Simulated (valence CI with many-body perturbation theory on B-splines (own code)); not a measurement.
Values are calculated unless marked as measured or tabulated.
## Basis-set convergence for Rf⁹¹⁺

Method: relativistic CI+MBPT: three valence electrons over a frozen Dirac-Fock core [Ne], radial functions for each j: 9 s, 9 p, 8 d, 6 f, 3 g, 1 h, with the one-electron correlation potential Σ1 (screened to all orders), the two-electron term Σ2, the three-electron term Σ3, Breit, model QED; selected single and double excitations, second order for the rest, scaled by the run's own slope (own B-spline code, finite nucleus).

No measured spectrum was set against this ion. As an estimate, large intervals hold to a few tenths of a per cent, small ones and those within an open d or f shell to about a per cent.

The reference run has the lowest level (3s^2 3p1/2) J=1/2 and an ionisation energy of 15984.6 eV. Its largest variational space holds 8378 state functions.

Levels are named by their leading jj configuration (3d3/2^4 stands for four electrons in 3d with j = 3/2), which in mixed levels can hold well under half, so a name can repeat and another be missing. Letters in brackets count levels of one name in rising energy.

Changed runs:
A. basis 6 s, 6 p, 5 d, 3 f, 1 g
B. basis 5 s, 5 p, 4 d, 2 f

Excitation energies of the reference run in cm⁻¹, and shifts in cm⁻¹:

| Level | Reference | A | B |
| --- | --- | --- | --- |
| (3s 3p1/2^2) J=1/2 | 2417630 | -116 | -237 |
| (3s^2 3p3/2) J=3/2 | 16147200 | -18 | -137 |
| (3s 3p1/2 3p3/2) J=3/2 [a] | 18145800 | -255 | -856 |
| (3s 3p1/2 3p3/2) J=5/2 | 18384000 | +5.4 | -217 |
| (3s 3p1/2 3p3/2) J=3/2 [b] | 18557200 | -20 | -233 |
| (3s 3p1/2 3p3/2) J=1/2 | 18763800 | -14 | -91 |
| (3s^2 3d3/2) J=3/2 | 19163600 | +303 | +892 |
| (3s 3p1/2 3d3/2) J=3/2 [a] | 20740200 | -162 | -645 |
| (3s 3p1/2 3d3/2) J=5/2 | 20997500 | +138 | +85 |
| (3p1/2^2 3p3/2) J=3/2 | 21026000 | -133 | -386 |
| (3s 3p1/2 3d3/2) J=1/2 | 21369700 | +227 | +422 |
| (3s 3p1/2 3d3/2) J=3/2 [b] | 21558800 | +205 | +699 |
| Ionisation energy (eV) | 15984.6 | -0.02 | -0.088 |

Timing: 3 timed runs behind this took 8.8 to 16 s of wall time each, on one thread of Arm Neoverse V1. The hosts were shared, so the times are rough.
